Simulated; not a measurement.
Reactions of CH₃FMoO₂, SMILES `[CH3][Mo](=[O])(=[O])[F]`.

Calculated with an electronic-structure code (gas phase, PBE0-D4/def2-TZVP geometries, no zero-point term in ΔE). CCSD(T)/CBS is the MP2 limit (def2-TZVPP, def2-QZVPP) plus CCSD(T) − MP2 in def2-TZVPP, frozen cores. DFT in def2-TZVPP. def2 core potentials past Kr. For Cd, Ga, Hf, Mo, Sn outer-core shells are correlated without core-valence functions, which leaves a few kJ/mol of doubt a bond. Scalar relativity is left out up to krypton. One conformer a species, not always the lowest.

```tsv
reaction	r2SCAN-D4 (kcal/mol)	CCSD/CBS(def2) (kcal/mol)	CCSD(T)/CBS(def2) (kcal/mol)
`[CH3][Mo](=[O])(=[O])[F]` + `[NH2][Sn]([NH2])([NH2])[Cl]` → `[CH3][Mo](=[O])(=[O])[Cl]` + `[NH2][Sn]([NH2])([NH2])[F]`	7.3	5.6	4.9
`[CH3][Mo](=[O])(=[O])[F]` + `NB(Cl)O[SiH3]` → `[O]=[Mo](=[O])([F])[Cl]` + `CB(N)O[SiH3]`	-13.0	-10.0	-11.3
`[CH3][Mo](=[O])(=[O])[F]` + `CO[CH2][AlH][F]` → `[O]=[Mo](=[O])([F])[F]` + `CO[CH2][AlH][CH3]`	14.1	20.4	19.3
`[CH3][Mo](=[O])(=[O])[F]` + `[CH3][Cd][SH]` → `[CH3][Mo]([CH3])(=[O])=[O]` + `[F][Cd][SH]`	22.9	19.6	20.4
`[CH3][Mo](=[O])(=[O])[F]` + `C[N](C)[Ga]([NH2])[OH]` → `C[N](C)[Mo](=[O])(=[O])[F]` + `[CH3][Ga]([NH2])[OH]`	-18.8	-15.6	-17.2
`[CH3][Mo](=[O])(=[O])[F]` + `[NH2][Hf]([Cl])([Cl])[Cl]` → `[CH3][Mo]([NH2])(=[O])=[O]` + `[F][Hf]([Cl])([Cl])[Cl]`	-12.8	-13.2	-13.5
`[CH3][Mo](=[O])(=[O])[F]` + `C[O][Sn][CH3]` → `C[O][Mo](=[O])(=[O])[F]` + `[CH3][Sn][CH3]`	-5.2	-2.7	-3.2
```

Largest T1 diagnostic: 0.025, for `[CH3][Mo]([CH3])(=[O])=[O]`, so its coupled-cluster energy is less sure.

Wall times of runs on species here (4 to 15 atoms): PBE0-D4/def2-TZVPP single point (22 runs), 1 to 16 s each on 2 to 8 threads, plus one NVIDIA H100 GPU for 2 of the runs; CCSD(T)/def2-TZVPP single point (22 runs), 4.1 s to 8.4 min each on 2 to 8 threads, plus one NVIDIA H100 GPU for 4 of the runs. They ran on various AMD EPYC, Arm Neoverse and Intel Xeon processors (where recorded). Some hosts and some GPUs were shared, so the times are rough. The program was a development build.
